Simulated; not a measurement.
Reaction (isomerisation): `CSC[SiH2]O` → `CSC(O)[SiH3]`

Isolated molecules relaxed with PBE0-D4/def2-TZVP; ΔE leaves out vibrations. CCSD(T)/CBS adds triple-zeta CCSD(T) − MP2 to the extrapolated MP2 energy (def2 sets, frozen cores). Functionals use def2-TZVPP. B3LYP here is the variant with VWN-RPA as its local correlation; programs differ in this. One conformer a species, not always the lowest.

`CSC[SiH2]O`:

Cartesian coordinates in Å:
```
C 1.049 0.263 -1.684
S -0.506 -0.586 -1.382
C -0.269 -1.136 0.329
Si -0.438 0.313 1.516
O -1.771 1.176 1.091
H 1.005 0.638 -2.707
H 1.198 1.104 -1.006
H 1.888 -0.430 -1.599
H -1.079 -1.846 0.516
H 0.672 -1.687 0.420
H 0.797 1.145 1.456
H -0.633 -0.148 2.914
H -1.914 1.192 0.137
```

`CSC(O)[SiH3]`:

Cartesian coordinates in Å:
```
C 1.695 -1.670 0.082
S 0.440 -0.889 -0.945
C -0.238 0.291 0.206
O -0.993 -0.383 1.207
Si -1.295 1.523 -0.790
H 1.237 -2.107 0.968
H 2.469 -0.955 0.367
H 2.147 -2.463 -0.515
H 0.607 0.829 0.661
H -1.330 0.275 1.823
H -2.120 2.278 0.194
H -2.190 0.797 -1.725
H -0.429 2.474 -1.532
```

(1) Is it downhill or uphill in electronic energy at CCSD(T)/CBS, and by how much? (Best estimate.)

(2) What do these levels give: PBE-D4, r2SCAN-D4, B3LYP-D4, PBE, r2SCAN, PBE0, HF/def2-TZVPP, SCS-MP2/def2-TZVPP, MP2/def2-QZVPP, SCS-MP2/def2-QZVPP, HF/CBS(def2), MP2/CBS(def2)? (An estimate is asked.)

Largest T1 diagnostic among the species: 0.012.

Answers

(1) Computed: Uphill: ΔE = +196.4 kJ/mol.

(2) The program gave: PBE-D4 179.9, r2SCAN-D4 192.6, B3LYP-D4 190.6, PBE 178.7, r2SCAN 192.3, PBE0 187.0, HF/def2-TZVPP 200.0, SCS-MP2/def2-TZVPP 197.6, MP2/def2-QZVPP 203.7, SCS-MP2/def2-QZVPP 199.9, HF/CBS(def2) 201.1, MP2/CBS(def2) 204.7 kJ/mol.

From PBE to PBE0 (25 % exact exchange), in def2-TZVPP and without D4, ΔE moves by +8.3 kJ/mol.

Wall times of runs on species here (13 atoms): PBE-D4/def2-TZVPP single point (2 runs), 2.6 to 3.4 s each; PBE0-D4/def2-TZVPP single point (2 runs), 3.2 to 4.3 s each; B3LYP-D4/def2-TZVPP single point (2 runs), 5.5 to 7 s each; MP2/def2-QZVPP single point (2 runs), 25 to 35 s each; PBE0-D4/def2-TZVP vibrational analysis, 3.4 min; CCSD(T)/def2-TZVPP single point (2 runs), 3.7 to 4.8 min each. They ran on 4 threads of Arm Neoverse V1 or Arm Neoverse V2 (where recorded). Some hosts were shared with other jobs. The program was a development build.
